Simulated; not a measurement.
Results of a calculation; reference values are marked as such.
The actinium ion Ac+, 88 electrons, occupied as [Rn] 7s2.

Level of theory: scalar-relativistic Kohn-Sham, SCAN, spin-unpolarised, spherical densities, finite nucleus; meta-GGA in the generalised Kohn-Sham scheme; Fermi nuclear charge, rms radius 5.6697 fm (a radial shooting solver on a logarithmic mesh with Libxc functionals).

Energy parts (hartree):
| part | energy |
|---|---|
| total | -25695.2084 |
| kinetic | 29797.7335 |
| electron-nucleus | -64658.4764 |
| Hartree | 9611.6041 |
| exchange-correlation | -446.0696 |

Orbitals (lengths in bohr, moments of r in powers of bohr):
1s: occ. 2; eigenvalue (hartree) -3936.449; <1/r> 115.7; <r^4> 2.335e-07
2s: occ. 2; eigenvalue (hartree) -728.2256; <1/r> 27.27; <r^4> 0.00003245
2p: occ. 6; eigenvalue (hartree) -611.7264; <1/r> 23.16; <r^4> 0.00002866
3s: occ. 2; eigenvalue (hartree) -182.3687; <1/r> 10.08; <r^4> 0.001147
3p: occ. 6; eigenvalue (hartree) -149.5905; <1/r> 8.914; <r^4> 0.001339
3d: occ. 10; eigenvalue (hartree) -119.5454; <1/r> 8.292; <r^4> 0.001035
4s: occ. 2; eigenvalue (hartree) -45.80657; <1/r> 4.379; <r^4> 0.02364
4p: occ. 6; eigenvalue (hartree) -35.04126; <1/r> 3.888; <r^4> 0.03238
4d: occ. 10; eigenvalue (hartree) -23.64018; <1/r> 3.508; <r^4> 0.04154
4f: occ. 14; eigenvalue (hartree) -11.42107; <1/r> 3.153; <r^4> 0.05196
5s: occ. 2; eigenvalue (hartree) -10.05539; <1/r> 1.934; <r^4> 0.4597
5p: occ. 6; eigenvalue (hartree) -6.81548; <1/r> 1.677; <r^4> 0.7579
5d: occ. 10; eigenvalue (hartree) -3.25565; <1/r> 1.372; <r^4> 1.691
6s: occ. 2; eigenvalue (hartree) -1.77991; <1/r> 0.8149; <r^4> 11.92
6p: occ. 6; eigenvalue (hartree) -1.01511; <1/r> 0.6559; <r^4> 28.11
7s: occ. 2; eigenvalue (hartree) -0.34384; <1/r> 0.3192; <r^4> 432.1

The highest occupied level is 7s at -9.356 eV. The density falls to 0.001 e/bohr^3 at r = 5.16 bohr. Summed over all electrons, <r^2> = 88.05 bohr^2, which gives a Langevin (diamagnetic) susceptibility term of -69.7 x 10^-6 cm^3/mol. For comparison, the ionisation energy in NIST's Atomic Spectra Database is 11.75 eV (semi-empirical). In exact Kohn-Sham theory the highest level is minus the ionisation energy, but local and semilocal functionals leave it too shallow, through self-interaction and a potential that decays too fast; potentials with the right tail come closer. The electron density at the nucleus is 5.308e+06 e/bohr^3 (large components only).

Beside tabulated values, note that scalar-relativistic runs lack spin-orbit coupling.

The calculation behind this took 0.35 s of wall time on one thread (processor not recorded).
